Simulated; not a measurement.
Born–Oppenheimer molecular dynamics of C3H10BN (15 atoms, charge 0, multiplicity 1). It starts from a relaxed structure.

Computed with RKS r2SCAN/6-31G.

- ensemble: NVE (velocity Verlet)
- time step: 0.5 fs
- steps asked: 35
- starting velocities drawn for: 700 K
- seed: 548186

First frame:

```xyz
15
Properties=species:S:1:pos:R:3
C -1.905 0.177 0.732
B -0.370 0.246 1.009
C 0.693 0.328 -0.152
C 1.524 -0.983 -0.101
N 0.102 0.450 -1.489
H -2.279 1.214 0.626
H -2.117 -0.321 -0.224
H -2.492 -0.277 1.539
H 0.064 0.234 2.134
H 1.403 1.154 0.093
H 2.285 -0.974 -0.894
H 0.876 -1.850 -0.275
H 2.035 -1.096 0.862
H 0.774 0.488 -2.250
H -0.615 1.160 -1.581
```

(1) What does the run give?

(2) What happens to the structure?

(3) How do temperature and energy run in time?

## Answers

(1) All steps were run.

```yaml
steps_done: 35
time_covered: 17.5 fs
mean_temperature_over_the_second_half: 388 K
spread_of_the_potential_energy_over_the_second_half: 6.2 meV per atom
mean_potential_energy_of_the_second_half_above_the_start: 35.3 meV per atom
```

The conserved energy stayed within 0.64 meV per atom of its start (net change 0.42 meV per atom), so the integration is sound. A run of 0.018 ps of so small a system gives no equilibrium averages. Limits of this set-up: no polarisation functions.

(2) The same pairs are bonded in the first frame and the last. Pairs count as bonded within 1.25 times the sum of covalent radii (0.12 Å more for H–H). This is one draw of velocities; another would differ in detail.

(3) 
```csv
time (fs),T (K),potential energy less start (eV),conserved less start (meV/atom)
0.0,700,0.000,0.00
1.5,530,0.291,0.38
3.0,363,0.574,0.57
4.5,399,0.510,0.26
6.0,338,0.612,0.23
7.5,191,0.866,0.63
9.0,315,0.652,0.35
10.5,465,0.397,0.16
12.0,411,0.492,0.39
13.5,377,0.550,0.47
15.0,427,0.462,0.20
16.5,337,0.616,0.37
```

Time of the run: 2.1 min on 2 threads of Arm Neoverse N1, on a shared host, peak memory 0.12 GiB.
